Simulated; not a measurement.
Reactions of `C[SiH]1C[SiH2]C1`.

Calculated with an electronic-structure code (gas phase, PBE0-D4/def2-TZVP geometries, no zero-point term in ΔE). CBS: MP2 limit from def2 TZ/QZ plus the TZ coupled-cluster correction, frozen cores. This one scheme is used for every species, atoms too. DFT in def2-TZVPP. B3LYP here is the variant with VWN-RPA as its local correlation; programs differ in this. No spin–orbit coupling; open shells (•) take unrestricted orbitals. Spin–orbit coupling would lower the free atoms: a little for C, Si. Elements past krypton have def2 core potentials. Bonds to Ga, Sn are less sure, by a few kJ/mol each and by 10 to 20 or more in all where they break to atoms, as the def2 sets lack core-valence functions. Scalar relativity is left out up to krypton. Each species was taken in one conformer, which may not be the lowest.

```json
{"reaction": "`C[SiH]1C[SiH2]C1` → `C[SiH2]/C=C/[SiH3]`", "CCSD/CBS(def2) (kcal/mol)": "26.1", "ωB97M-V (kcal/mol)": "28.4", "r2SCAN-D4 (kcal/mol)": "29.1", "B3LYP-D4 (kcal/mol)": "23.1"}
{"reaction": "`C[SiH]1C[SiH2]C1` → `[SiH3]C[SiH]1CC1`", "CCSD/CBS(def2) (kcal/mol)": "33.8", "ωB97M-V (kcal/mol)": "33.7", "r2SCAN-D4 (kcal/mol)": "33.4", "B3LYP-D4 (kcal/mol)": "32.5"}
{"reaction": "`C[SiH]1C[SiH2]C1` + H₂S → `S[SiH]1C[SiH2]C1` + CH₄", "CCSD/CBS(def2) (kcal/mol)": "-16.1", "ωB97M-V (kcal/mol)": "-16.0", "r2SCAN-D4 (kcal/mol)": "-17.3", "B3LYP-D4 (kcal/mol)": "-16.8"}
{"reaction": "`C[SiH]1C[SiH2]C1` → 3 C• + 10 H• + 2 Si•", "CCSD/CBS(def2) (kcal/mol)": "1300.7", "ωB97M-V (kcal/mol)": "1319.5", "r2SCAN-D4 (kcal/mol)": "1318.7", "B3LYP-D4 (kcal/mol)": "1313.1"}
{"reaction": "`C[SiH]1C[SiH2]C1` + `[OH][Ga]([SH])[SH]` → `C[O][Ga]([SH])[SH]` + `C1[SiH2]C[SiH2]1`", "CCSD/CBS(def2) (kcal/mol)": "24.8", "ωB97M-V (kcal/mol)": "24.8", "r2SCAN-D4 (kcal/mol)": "24.7", "B3LYP-D4 (kcal/mol)": "22.9"}
{"reaction": "`C[SiH]1C[SiH2]C1` → `C1[SiH2]C[SiH2]1` + `[CH2]` (triplet)", "CCSD/CBS(def2) (kcal/mol)": "112.3", "ωB97M-V (kcal/mol)": "116.0", "r2SCAN-D4 (kcal/mol)": "110.3", "B3LYP-D4 (kcal/mol)": "113.2"}
{"reaction": "`C[SiH]1C[SiH2]C1` + H₂ → `C1[SiH2]C[SiH2]1` + CH₄", "CCSD/CBS(def2) (kcal/mol)": "-6.1", "ωB97M-V (kcal/mol)": "-5.1", "r2SCAN-D4 (kcal/mol)": "-4.8", "B3LYP-D4 (kcal/mol)": "-5.9"}
{"reaction": "`C[SiH]1C[SiH2]C1` + `[OH][Sn]([OH])([Cl])[Cl]` → `C[O][Sn]([OH])([Cl])[Cl]` + `C1[SiH2]C[SiH2]1`", "CCSD/CBS(def2) (kcal/mol)": "24.3", "ωB97M-V (kcal/mol)": "24.7", "r2SCAN-D4 (kcal/mol)": "24.7", "B3LYP-D4 (kcal/mol)": "22.9"}
```

(1) Give the CCSD(T)/CBS values in the same order. (Best estimate.)

Largest T1 diagnostic: 0.013, for `C[O][Ga]([SH])[SH]`.

Answers

(1) The program gave: 26.3, 33.7, -16.4, 1315.1, 24.9, 115.1, -5.1, 24.4 kcal/mol.

Wall-clock times of runs on species here (2 to 15 atoms): B97M-V/def2-TZVPP single point (8 runs), 0.15 to 13 s each on 2 to 4 threads; PBE0-D4/def2-TZVPP single point (13 runs), 0.05 to 7 s each on 2 to 4 threads, plus one NVIDIA H100 GPU for one of the runs; r2SCAN-D4/def2-TZVPP single point (13 runs), 0.2 to 9 s each on 2 to 4 threads, plus one NVIDIA H100 GPU for one of the runs; wB97M-V/def2-TZVPP single point (13 runs), 0.15 to 22 s each on 2 to 4 threads, plus one NVIDIA H100 GPU for one of the runs; PBE0-D4/def2-TZVP vibrational analysis (8 runs), 0.15 s to 2.8 min each on 2 to 4 threads; CCSD(T)/def2-TZVPP single point (13 runs), 0.1 s to 22 min each on 2 to 4 threads, plus one NVIDIA H100 GPU for 2 of the runs. They ran on various AMD EPYC, Arm Neoverse and Intel Xeon processors (where recorded). Some hosts and some GPUs were shared with other jobs. The program was a development build.
